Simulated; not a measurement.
Results of a calculation; reference values are marked as such.
Task: Coulomb parameter of the 4d shell of the technetium ion Tc2+ in the model configuration [Kr] 4d3 5p2, as a second difference U = [E(n + 1) + E(n - 1) - 2 E(n)] / (1)^2 with all orbitals relaxed. "Bare": the charge of the atom changes with n. "Screened": the 5p shell takes up the change at fixed total charge, which measures U(4d,4d) + U(5p,5p) - 2 U(4d,5p). Level of theory: Dirac Kohn-Sham, PBEsol, spin-unpolarised, spherical densities, finite nucleus; open shells are shared between the two j in proportion to 2j + 1; Fermi nuclear charge, rms radius 4.4112 fm (a radial shooting solver on a logarithmic mesh with Libxc functionals). Estimate both.

Result: U(bare) = 12.577 eV, U(screened by 5p) = 2.684 eV.

Timing: 5 timed runs behind this took 0.12 to 0.13 s of wall time each (median 0.13 s), on one thread (processor not recorded).
